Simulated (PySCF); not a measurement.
Method: PBE-D3(BJ)/def2-TZVP // PBE0-D3(BJ)/def2-TZVP in PySCF. Isolated molecules, 0 K electronic values unless said otherwise. One relaxed conformer stands for a flexible species; it need not be the lowest. Excitations are Tamm–Dancoff values on a coarser integration grid. The basis has no diffuse functions, so Rydberg states are missing or too high.

Reference species (SMILES): `C=C[SiH2]C` (C–C–Si–C torsion 120°) (neutral, multiplicity 1).

The HOMO comes out as -6.72 eV. The S1 excitation (TDA) is 6.27 eV.

Changed species: `C/C=C/[SiH3]`.

Task: Give the shifts of the HOMO and S1 excitation (TDA).

Result: the HOMO increases by 0.29 eV, to -6.43 eV; the S1 excitation (TDA) rises by 0.33 eV, to 6.60 eV.
